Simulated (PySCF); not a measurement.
Work out the structure from these simulated measurements.

Elements present: C, Cl, F, H and O. Monoisotopic mass: 159.9727 u.

| Property | Result |
| --- | --- |
| 1H NMR | chemical shifts (computed TMS as zero) by class: 7.02 (1 H), 6.62 (1 H) ppm [GIAO PBE0/pcSseg-1] |
| NMR, other nuclei | isotropic shieldings of nuclei other than C and H, by class: -403 (1 O), -398 (1 O), 278 (1 F), 700 (1 Cl) ppm [GIAO PBE0/pcSseg-1] |
| 13C NMR | chemical shifts (computed TMS as zero) by class: 184.1 (1 C), 183.1 (1 C), 170.8 (1 C), 158.3 (1 C), 136.6 (1 C), 120.3 (1 C) ppm [GIAO PBE0/pcSseg-1] |
| Polarisability | 91.6 au [PBE0/def2-SVPD] |
| Rotational structure | rotational constants A, B, C: 2.173, 0.818, 0.594 GHz [GFN2-xTB] |
| UV, strongest line | among the 6 lowest singlet transitions: S5 at 4.58 eV (271 nm, f = 0.249) [TDDFT PBE0/def2-SVPD] |
| Triplet | lowest triplet excitation (Tamm–Dancoff): 2.27 eV [TDA PBE0/def2-SVPD] |
| UV, first state | lowest singlet excitation: 2.77 eV (447 nm, f = 0.000) [TDDFT PBE0/def2-SVPD] |
| Dipole | 0.44 D [PBE0/def2-SVPD] |

Gas-phase values; electronic properties from PySCF, density fitting. Levels stand in brackets. Geometry: GFN2-xTB; no solvent, vibrations or thermal averaging. NMR classes are plain means over equivalent atoms (diastereotopic ones count apart unless rotation or inversion swaps them), as if these changed places fast.

Question: Which formula fits the mass and the elements?

Answer: C6H2ClFO2 (calculated 159.9727). No other formula that holds each of these elements comes within 0.0003 u with a fitting electron parity and a possible valence count.

Question: What is the compound? Reason from the data.

Answer: Numbering: `[O:1]=[C:2]1[CH:3]=[C:4]([Cl:5])[C:6](=[O:7])[CH:8]=[C:9]1[F:10]`. Its formula, C6H2ClFO2, gives 5 degrees of unsaturation: 1 ring and 4 π bonds in the structure found. 6 carbons fall into 6 classes; from least to most shielded: ketone carbonyl carbon [C6] (184.1 ppm), ketone carbonyl carbon [C2] (183.1 ppm), vinylic C–F carbon [C9] (170.8 ppm), vinylic C–Cl carbon [C4] (158.3 ppm), alkene CH carbon [C3] (136.6 ppm), alkene CH carbon [C8] (120.3 ppm). Hydrogen classes from least to most shielded: 1 H on an alkene CH carbon, C3 (7.02 ppm), 1 H on an alkene CH carbon, C8 (6.62 ppm). The other shieldings belong to: -403 ppm, ketone oxygen [O7]; -398 ppm, ketone oxygen [O1]; 278 ppm, vinyl fluorine [F10]; 700 ppm, vinyl chlorine [Cl5]. S1 is mainly HOMO−1→LUMO (weight 0.97); the largest Löwdin shares of the orbital it empties are 0.35 on a ketone oxygen, 0.26 on a ketone oxygen, 0.08 on a ketone carbonyl carbon and 0.06 on a ketone carbonyl carbon, of the orbital it fills 0.18 on a ketone oxygen, 0.17 on a ketone oxygen, 0.13 on a ketone carbonyl carbon and 0.12 on a ketone carbonyl carbon. The optimised geometry has point group Cs and is an asymmetric top. Structure: `O=C1C=C(Cl)C(=O)C=C1F`. The assignments are read from this structure; whether some other isomer fits the data as well wasn't checked.

Wall-clock times with 12 atoms in the input: PBE0/pcSseg-1 NMR shielding, 23 s; TDDFT PBE0/def2-SVPD, 28 s. They ran on one thread of Intel Xeon 6975P-C. The times give a sense of scale, and aren't a controlled comparison. The hosts were shared, so the times are rough.
